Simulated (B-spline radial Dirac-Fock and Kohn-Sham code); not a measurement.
# Core and valence levels of Rn⁵⁸⁺

System: Rn⁵⁸⁺, configuration 1s2 2s2 2p6 3s2 3p6 3d10; nuclear rms radius 5.6915 fm (A = 222).

These are calculated numbers from an atomic code on a B-spline grid; the model is Dirac-Fock ΔSCF + Breit + QED. Correlation and solid-state effects are left out. Energies are counted from the vacuum level.

All terms are in eV, carry their sign (relaxation lowers the binding energy) and add up to the binding energy; ⟨r⟩ is the mean radius of the orbital in the initial state.

```tsv
subshell	−ε (Koopmans)	relaxation	Breit	QED	binding energy	⟨r⟩ (bohr)
1s	102595.6	-55.24	-377.67	-202.11	101960.6	0.015
2s	21624.4	-19.70	-46.43	-32.35	21525.9	0.062
2p1/2	20923.8	-24.20	-76.29	-1.76	20821.6	0.051
2p3/2	18152.8	-20.06	-43.16	-4.08	18085.5	0.060
3s	7764.6	-2.99	-10.38	-8.03	7743.2	0.159
3p1/2	7457.9	-3.71	-16.82	-0.77	7436.6	0.150
3p3/2	6792.6	-2.83	-9.25	-1.23	6779.3	0.165
3d3/2	6318.6	-4.25	-8.12	0.41	6306.7	0.143
3d5/2	6178.3	-3.81	-5.65	0.05	6168.9	0.147
```

For the deepest level, K (1s), the Breit terms make up -0.370 % of the binding energy, QED -0.198 % and orbital relaxation -0.054 %.

Going to the tabulated ground configuration of the next ion removes an electron from M5 (3d5/2), computed at 6168.9 eV. NIST lists 6169 ± 6 eV as the ionisation energy of this species (theoretical), +0.07 eV from the computed value, within the stated uncertainty.
